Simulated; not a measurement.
Input:
A basis named .json is the Basis Set Exchange file of that set.

Input:
```yaml
crystal:
  periodic: [false, false, false]
  atoms:
    - {symbol: N, position_ang: [-0.00000000, -0.00000000, -0.79798120]}
    - {symbol: N, position_ang: [0.00000000, 0.00000000, 0.79798120]}
basis:
  gaussian:
    orbitals: def2-TZVPPD.json
total_charge: 1
magnetization: {spin_polarized: true, initial_magnetization: 3}
correlation: {method: ccsd_t, electrons: outside_noble_gas}
```

Q: Which total energy does the run end on?

A: -108.59920 Eh (CCSD(T)/def2-TZVPPD). The basis has 74 functions.

This state (charge 1, quartet) is run at the relaxed geometry of the species with charge 0 and multiplicity 5.

The unrestricted Hartree–Fock reference (-108.28675 Eh, ⟨S²⟩ = 3.77) is a saddle point in the orbitals, not the lowest mean-field solution. The lowest one found (-108.31889 Eh) is strongly spin-contaminated (⟨S²⟩ = 4.67) and gives a higher CCSD(T) energy, -108.59507 Eh.

The program attaches a caution to this result: the coupled-cluster amplitudes may be one of several solutions (other roots).
